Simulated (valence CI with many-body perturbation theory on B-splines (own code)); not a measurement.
# Level structure of Mc82+

Level of theory: configuration interaction combined with many-body perturbation theory (CI+MBPT): five valence electrons over a frozen Dirac-Fock core [Ar] 3d10, radial functions for each j: 11 s, 11 p, 10 d, 8 f, 5 g, 2 h, with the one-electron correlation potential Σ1, the two-electron term Σ2, the three-electron term Σ3, Breit, model QED; selected CI, second order for the rest, scaled by the run's own slope (own B-spline code, finite nucleus).

The last digits are not significant, and no measured levels were compared; by estimate large intervals hold to a few tenths of a per cent, small ones and those within an open d or f shell to about a per cent. Among the levels kept, up to 2300 cm⁻¹ of a level comes from second order outside the variational space, and about a tenth of that is noise between levels of different J, which matters for small intervals. The start configuration was taken from a lighter ion of the sequence.

Levels 1 to 45 of 172, with energies above the lowest level, (4s^2 4p1/2^2 4p3/2) J=3/2. "Leading %" is the weight of the configuration and term that name the level; weights of strongly mixed levels are sums over their largest components and can fall short. In the jj column 3d3/2^4 stands for four electrons in 3d with j = 3/2. Lifetimes count E1, E2, E3, M1 and M2 decay at the calculated energies, and are blank where another channel may lead or the interval is too uncertain; long ones can be off by a factor of two.

| No. | Configuration | Term | J | E (eV) | Leading % | Lifetime | Second component | Leading jj |
| --- | --- | --- | --- | --- | --- | --- | --- | --- |
| 1 | 4s²4p³ | ²P° | 3/2 | 0.0 | 50 |  | 28 % 4s²4p³ ²D° | 4s^2 4p1/2^2 4p3/2 (100 %) |
| 2 | 4s²4p²4d | ²D | 3/2 | 311.2 | 44 | 12.0 ps | 32 % 4s²4p²4d ⁴F | 4s^2 4p1/2^2 4d3/2 (100 %) |
| 3 | 4s²4p²4d | ²D | 5/2 | 519.4 | 37 | 392 fs | 18 % 4s²4p²4d ⁴D | 4s^2 4p1/2^2 4d5/2 (100 %) |
| 4 | 4s²4p²4f | ²F° | 5/2 | 848.5 | 42 | 515 fs | 29 % 4s²4p²4f ⁴G° | 4s^2 4p1/2^2 4f5/2 (100 %) |
| 5 | 4s²4p²4f | ²F° | 7/2 | 916.1 | 38 | 1.20 ps | 17 % 4s²4p²4f ⁴F° | 4s^2 4p1/2^2 4f7/2 (100 %) |
| 6 | 4s²4p³ | ⁴S° | 3/2 | 1104.4 | 55 | 87.2 ps | 44 % 4s²4p³ ²D° | 4s^2 4p1/2 4p3/2^2 (100 %) |
| 7 | 4s²4p³ | ²D° | 5/2 | 1113.2 | 100 | 42.6 ps |  | 4s^2 4p1/2 4p3/2^2 (100 %) |
| 8 | 4s²4p³ | ²P° | 1/2 | 1126.3 | 100 | 119 ps |  | 4s^2 4p1/2 4p3/2^2 (100 %) |
| 9 | 4s4p⁴ | ⁴P | 5/2 | 1325.0 | 66 | 132 fs | 31 % 4s4p⁴ ²D | 4s 4p1/2^2 4p3/2^2 (98 %) |
| 10 | 4s4p⁴ | ²S | 1/2 | 1353.3 | 63 | 51.8 fs | 22 % 4s4p⁴ ⁴P | 4s 4p1/2^2 4p3/2^2 (95 %) |
| 11 | 4s4p⁴ | ²P | 3/2 | 1354.7 | 48 | 27.8 fs | 31 % 4s4p⁴ ²D | 4s 4p1/2^2 4p3/2^2 (90 %) |
| 12 | 4s²4p²4d | ⁴F | 5/2 | 1412.7 | 46 | 15.6 ps | 44 % 4s²4p²4d ²F | 4s^2 4p1/2 4p3/2 4d3/2 (99 %) |
| 13 | 4s²4p²4d | ⁴F | 3/2 | 1414.8 | 40 | 323 fs | 26 % 4s²4p²4d ⁴D | 4s^2 4p1/2 4p3/2 4d3/2 (98 %) |
| 14 | 4s²4p²4d | ⁴D | 1/2 | 1415.0 | 80 | 15.5 ps | 13 % 4s²4p²4d ²P | 4s^2 4p1/2 4p3/2 4d3/2 (99 %) |
| 15 | 4s²4p²4d | ²G | 7/2 | 1422.6 | 57 | 44.0 ps | 25 % 4s²4p²4d ²F | 4s^2 4p1/2 4p3/2 4d3/2 (100 %) |
| 16 | 4s²4p²4d | ²D | 5/2 | 1450.6 | 38 | 16.2 fs | 24 % 4s²4p²4d ²F | 4s^2 4p1/2 4p3/2 4d3/2 (98 %) |
| 17 | 4s²4p²4d | ²D | 3/2 | 1454.9 | 37 | 10.9 fs | 26 % 4s²4p²4d ²P | 4s^2 4p1/2 4p3/2 4d3/2 (92 %) |
| 18 | 4s²4p²4d | ²P | 1/2 | 1456.4 | 40 | 13.9 fs | 32 % 4s²4p²4d ⁴P | 4s^2 4p1/2 4p3/2 4d3/2 (96 %) |
| 19 | 4s²4p²4d | ⁴D | 7/2 | 1606.2 | 49 | 88.7 ps | 35 % 4s²4p²4d ⁴F | 4s^2 4p1/2 4p3/2 4d5/2 (100 %) |
| 20 | 4s²4p²4d | ²G | 9/2 | 1616.5 | 66 | 270 ps | 34 % 4s²4p²4d ⁴F | 4s^2 4p1/2 4p3/2 4d5/2 (100 %) |
| 21 | 4s²4p²4d | ²P | 3/2 | 1619.8 | 48 | 526 fs | 22 % 4s²4p²4d ⁴P | 4s^2 4p1/2 4p3/2 4d5/2 (99 %) |
| 22 | 4s²4p²4d | ²F | 5/2 | 1623.4 | 39 | 553 fs | 27 % 4s²4p²4d ²D | 4s^2 4p1/2 4p3/2 4d5/2 (100 %) |
| 23 | 4s4p³4d | ⁴D° | 5/2 | 1632.7 | 29 | 3.12 ps | 16 % 4s4p³4d ⁶D° | 4s 4p1/2^2 4p3/2 4d3/2 (99 %) |
| 24 | 4s4p³4d | ⁴D° | 3/2 | 1633.6 | 30 | 605 fs | 19 % 4s4p³4d ⁶D° | 4s 4p1/2^2 4p3/2 4d3/2 (99 %) |
| 25 | 4s4p³4d | ⁴P° | 1/2 | 1634.5 | 48 | 5.25 ps | 23 % 4s4p³4d ⁶D° | 4s 4p1/2^2 4p3/2 4d3/2 (99 %) |
| 26 | 4s²4p²4d | ⁴P | 5/2 | 1639.0 | 43 | 195 fs | 35 % 4s²4p²4d ²D | 4s^2 4p1/2 4p3/2 4d5/2 (99 %) |
| 27 | 4s²4p²4d | ²F | 7/2 | 1643.0 | 69 | 226 fs | 18 % 4s²4p²4d ⁴F | 4s^2 4p1/2 4p3/2 4d5/2 (99 %) |
| 28 | 4s4p³4d | ²F° | 7/2 | 1643.2 | 27 | 3.48 ps | 22 % 4s4p³4d ⁴F° | 4s 4p1/2^2 4p3/2 4d3/2 (99 %) |
| 29 | 4s²4p²4d | ²D | 3/2 | 1647.9 | 60 | 337 fs | 23 % 4s²4p²4d ²P | 4s^2 4p1/2 4p3/2 4d5/2 (99 %) |
| 30 | 4s²4p²4d | ²P | 1/2 | 1649.5 | 55 | 284 fs | 38 % 4s²4p²4d ²S | 4s^2 4p1/2 4p3/2 4d5/2 (99 %) |
| 31 | 4s4p³4d | ²D° | 3/2 | 1659.9 | 35 | 50.6 fs | 14 % 4s4p³4d ⁴D° | 4s 4p1/2^2 4p3/2 4d3/2 (94 %) |
| 32 | 4s4p³4d | ²F° | 5/2 | 1667.0 | 36 | 26.4 fs | 20 % 4s4p³4d ⁴G° | 4s 4p1/2^2 4p3/2 4d3/2 (96 %) |
| 33 | 4s4p³4d | ⁴D° | 1/2 | 1668.9 | 44 | 32.1 fs | 31 % 4s4p³4d ²P° | 4s 4p1/2^2 4p3/2 4d3/2 (96 %) |
| 34 | 4s²4p4d² | ⁴G° | 5/2 | 1730.9 | 48 | 41.1 fs | 36 % 4s²4p4d² ²F° | 4s^2 4p1/2 4d3/2^2 (96 %) |
| 35 | 4s²4p4d² | ²P° | 1/2 | 1765.9 | 48 | 16.7 fs | 34 % 4s²4p4d² ⁴D° | 4s^2 4p1/2 4d3/2^2 (96 %) |
| 36 | 4s²4p4d² | ²D° | 3/2 | 1774.1 | 40 | 8.83 fs | 30 % 4s²4p4d² ⁴F° | 4s^2 4p1/2 4d3/2^2 (94 %) |
| 37 | 4s4p³4d | ⁴F° | 9/2 | 1823.1 | 51 | 11.3 ps | 24 % 4s4p³4d ⁶D° | 4s 4p1/2^2 4p3/2 4d5/2 (99 %) |
| 38 | 4s4p³4d | ²D° | 5/2 | 1841.3 | 30 | 141 fs | 21 % 4s4p³4d ⁴D° | 4s 4p1/2^2 4p3/2 4d5/2 (98 %) |
| 39 | 4s4p³4d | ⁴D° | 7/2 | 1849.7 | 31 | 213 fs | 20 % 4s4p³4d ²F° | 4s 4p1/2^2 4p3/2 4d5/2 (97 %) |
| 40 | 4s4p³4d | ²D° | 3/2 | 1852.9 | 37 | 166 fs | 17 % 4s4p³4d ⁴D° | 4s 4p1/2^2 4p3/2 4d5/2 (97 %) |
| 41 | 4s4p³4d | ⁴D° | 7/2 | 1860.9 | 34 | 38.8 fs | 28 % 4s4p³4d ²F° | 4s 4p1/2^2 4p3/2 4d5/2 (94 %) |
| 42 | 4s4p³4d | ²P° | 1/2 | 1872.2 | 50 | 319 fs | 23 % 4s4p³4d ⁴D° | 4s 4p1/2^2 4p3/2 4d5/2 (98 %) |
| 43 | 4s4p³4d | ²P° | 3/2 | 1875.6 | 33 | 39.8 fs | 14 % 4s4p³4d ²D° | 4s 4p1/2^2 4p3/2 4d5/2 (94 %) |
| 44 | 4s4p³4d | ²D° | 5/2 | 1880.2 | 36 | 41.1 fs | 22 % 4s4p³4d ²F° | 4s 4p1/2^2 4p3/2 4d5/2 (94 %) |
| 45 | 4s²4p4d² | ⁴G° | 7/2 | 1927.1 | 41 | 745 fs | 13 % 4s²4p4d² ²G° | 4s^2 4p1/2 4d3/2 4d5/2 (81 %) |

The ionisation energy to 4s²4p² ³P0 of the next ion comes out as 7077.9 eV. All 172 levels together are meant to be complete up to 2620.3 eV.

Cost: the run behind this took 4.6 min on one thread of Arm Neoverse V1. The host was shared, so the time is rough.
